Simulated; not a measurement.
The numbers below are computed, except where a source is named.
Correlation energies from several functionals, in hartree. Species: Mn [Ar] 3d5 4s2; Sb3+ [Kr] 4d10 5s2; Lu3+ [Xe] 4f14; Fr [Rn] 7s1; Ra2+ [Rn]. Level of theory: non-relativistic Kohn-Sham, PBE, spin-polarised, spherical densities, point nucleus (a radial shooting solver on a logarithmic mesh with Libxc functionals). Every spin shell is full or empty, so the densities are truly spherical. Functionals are evaluated on that one density, not self-consistently.

| functional | Mn | Sb3+ | Lu3+ | Fr | Ra2+ |
|---|---|---|---|---|---|
| PW92 | -2.0527 | -4.7277 | -7.1118 | -9.0781 | -9.1254 |
| VWN5 | -2.0627 | -4.7484 | -7.1417 | -9.1140 | -9.1615 |
| Wigner | -1.2141 | -2.5873 | -3.7002 | -4.6666 | -4.6659 |
| Chachiyo | -2.0124 | -4.6675 | -7.0321 | -8.9815 | -9.0294 |
| P86 | -1.1917 | -2.9733 | -4.6448 | -6.0369 | -6.0623 |
| PW91 | -1.1376 | -2.8380 | -4.4393 | -5.7561 | -5.7867 |
| AM05 | -1.8799 | -4.4068 | -6.6859 | -8.5643 | -8.6126 |
| TPSS | -1.0469 | -2.6253 | -4.1284 | -5.3647 | -5.3931 |
| revTPSS | -1.0688 | -2.6548 | -4.1632 | -5.4103 | -5.4366 |
| SCAN | -1.0584 | -2.6183 | -4.1788 | -5.3982 | -5.4160 |
| r2SCAN | -1.0664 | -2.6337 | -4.1951 | -5.4187 | -5.4371 |
| B95 | -1.2340 | -3.2237 | -5.1370 | -6.6749 | -6.7282 |
| Tao-Mo | -0.98264 | -2.5366 | -4.0325 | -5.2494 | -5.2781 |

Run times: 5 timed runs behind this took 0.14 to 0.26 s of wall time each (median 0.24 s), on one thread (processor not recorded).
